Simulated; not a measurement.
The gradient vanishes at this geometry of Ge2F2.

```xyz
4

Ge    -0.8771     0.0000    -1.3833
Ge    -0.8771     0.0000     1.3833
F      0.8771     0.0000    -1.4908
F      0.8771     0.0000     1.4908
```
Charge 0, spin multiplicity 1.

### Question
A frequency calculation with PBE0-D3(BJ)/def2-TZVP, restricted follows. What does it show?

### Answer
First-order saddle, 54i cm⁻¹. Modes (cm⁻¹): 54i, 113, 184, 190, 651, 678. The lowest imaginary mode moves mainly F4, F3. Stepping along it and relaxing lowers the energy by 12.7 kcal/mol: the atoms rearrange to a network that is three-dimensional, 5 bonds (2 F with 2 neighbours, 2 Ge with 3 neighbours), and the point group is then C2v (minimum). The finite-difference Hessian keeps the D3 coordination weights fixed. At the first point: The multiplicity was held at 1; other spin states were not compared, and one may lie lower.
